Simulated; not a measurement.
Gas-phase electronic energies from the program, PBE0-D4/def2-TZVP geometries. CCSD(T)/CBS is the MP2 limit (def2-TZVPP, def2-QZVPP) plus CCSD(T) − MP2 in def2-TZVPP, frozen cores. DFT in def2-TZVPP. For Ga outer-core shells are correlated without core-valence functions, which leaves a few kJ/mol of doubt a bond. Scalar relativity is left out up to krypton. Each species was taken in one conformer, which may not be the lowest.

Reaction (ligand exchange at a B–O bond): `B[O][GaH2]` + `[OH][AlH][CH2]S` → `B[O][AlH][CH2]S` + `[OH][GaH2]`

```
          level  ΔE (kcal/mol)
        ωB97X-V           -1.1
CCSD/def2-TZVPP           -0.9
```

(1) What does CCSD(T)/CBS give? (Best estimate.)

Largest T1 diagnostic among the species: 0.016.

Results:

(1) The calculation gave: -1.5 kcal/mol. The listed levels differ from it by 0.4, 0.6 kcal/mol.

CCSD(T)/CBS has its own doubt, a few kJ/mol and more with outer-core shells, so smaller differences from it don't rank the levels.

Wall-clock times of runs on species here: PBE0-D4/def2-TZVP vibrational analysis (3 runs), 75 s to 2.5 min each. They ran on 2 threads of Arm Neoverse N1 or Arm Neoverse V1 (where recorded). Some shared hosts; development build.
